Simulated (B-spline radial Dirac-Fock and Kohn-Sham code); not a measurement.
# How the levels of polonium move as electrons are removed

Model: Dirac-Fock energy differences between relaxed states, corrected for Breit and QED terms. Program: a radial B-spline solver. Each ion is free and in its tabulated ground configuration. The model has no electron correlation.

Reference: Po⁴³⁺, [Kr] 4d5, with K 95138.5 eV, L1 18979.3 eV, M1 6150.1 eV, M2 5843.3 eV, N1 2741.1 eV. Shifts from it, in eV (a dash: the subshell is empty, belongs to an open shell averaged over j, or its hole state is left out as unreliable):

| ion | configuration | K | L1 | M1 | M2 | N1 |
| --- | --- | --- | --- | --- | --- | --- |
| Po⁴⁴⁺ | [Kr] 4d4 | +90.8 | +89.3 | +80.4 | +81.2 | +64.4 |
| Po⁴⁵⁺ | [Kr] 4d3 | ? | ? | ? | ? | ? |
| Po⁴⁶⁺ | [Kr] 4d2 | +275.9 | +271.2 | +243.9 | +246.1 | +194.8 |
| Po⁴⁷⁺ | [Kr] 4d1 | +370.3 | +363.8 | +327.0 | +330.0 | +260.8 |
| Po⁴⁸⁺ | [Ar] 3d10 4s2 4p6 | +465.9 | +457.6 | +410.9 | +414.7 | +327.4 |
| Po⁴⁹⁺ | [Ar] 3d10 4s2 4p5 | +569.7 | +551.9 | +494.2 | +498.3 | +389.9 |
| Po⁵⁰⁺ | [Ar] 3d10 4s2 4p4 | +674.6 | +647.0 | +578.2 | +582.7 | +452.8 |

Question: Give the missing shifts for Po⁴⁵⁺.

Answer: K +182.7, L1 +179.7, M1 +161.8, M2 +163.2, N1 +129.3 (eV).

Values without a named source are computed, but for edge energies of neutral atoms, which are taken from tables.
